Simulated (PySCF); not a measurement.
**C4H9Cl3Ge: core ionisation energies**

Ge(tBu)Cl3, C4H9Cl3Ge.
Z-matrix (Å and degrees, PBE0-D3(BJ)/def2-SVP geometry), rows numbered from 1:
```
Ge
C   1  1.9648
C   2  1.5268  1  107.55
C   2  1.5270  1  107.35  3  -120.03
C   2  1.5270  1  107.34  3   120.04
H   3  1.1033  2  109.37  1  -179.93
H   3  1.1006  2  111.74  1   -60.60
H   3  1.1009  2  111.76  1    60.83
H   4  1.1009  2  111.73  1    60.87
H   4  1.1005  2  111.72  1   -60.51
H   4  1.1032  2  109.40  1  -179.87
H   5  1.1009  2  111.74  1    60.28
H   5  1.1005  2  111.76  1   -61.13
H   5  1.1032  2  109.42  1   179.51
Cl  1  2.1503  2  111.33  3   175.97
Cl  1  2.1506  2  112.02  3    55.96
Cl  1  2.1495  2  111.80  3   -64.19
```

Computed with PySCF 2.14.0, delta-SCF UKS SCAN, pcX-2 on the ionised atom, pcseg-1 elsewhere, spin-free X2C. Binding energies are ΔSCF values: E(core-ionised, relaxed orbitals) − E(ground state) at a fixed geometry, referred to the vacuum level.

**Question.** What binding energy does each computed site have?

**Answer.** 
```csv
atom(s),bonded to,level,binding energy (eV),2p1/2 (eV),above the level's lowest (eV),count
Cl15/Cl16/Cl17,Ge,Cl 1s,2828.31,–,0.00,3
C2,3 C and Ge,C 1s,291.25,–,+0.20,1
C3/C4/C5,C and 3 H,C 1s,291.05,–,0.00,3
Cl15/Cl16/Cl17,Ge,Cl 2p3/2,205.71,207.37,0.00,3
```

The 2 C 1s values lie within 0.20 eV of each other; Gaussian lines of 0.5 eV full width would blend them into one maximum.

**Question.** Which effective nuclear charge Zeff reproduces each element's mean 1s value in the hydrogen-like formula E = 13.606 eV × Zeff²?

**Answer.** C (Z = 6): mean 291.1 eV, Zeff = 4.63, Z − Zeff = 1.37; Cl (Z = 17): mean 2828.3 eV, Zeff = 14.42, Z − Zeff = 2.58. Means run over the listed sites, weighted by atom count.

**Question.** What is the longest wavelength that can ionise C 1s of C3/C4/C5 vertically?

**Answer.** λ = hc/E = 12398.42 eV Å / 291.05 eV = 42.599 Å.

The first atom of each set that the bonding makes equivalent was ionised and stands for the set. For 2p shells one spin-free hole was relaxed; a mean-field spin–orbit operator and the ground-state splitting of the three 2p orbitals were then diagonalised within the shell. The shell's mean is (2 × 2p3/2 + 2p1/2)/3, and the degeneracies 2j + 1 give areas of 2:1. 2p1/2 minus 2p3/2 (ligand field included): Cl 1.65 eV. No level of germanium is listed. Geometry: PBE0-D3(BJ)/def2-SVP; no solvent, vibrations or thermal averaging.

On 2 threads of an AMD EPYC 7R43 (shared host), this took 43 s wall, 2.0 min CPU and 0.99 GiB of memory at its peak.
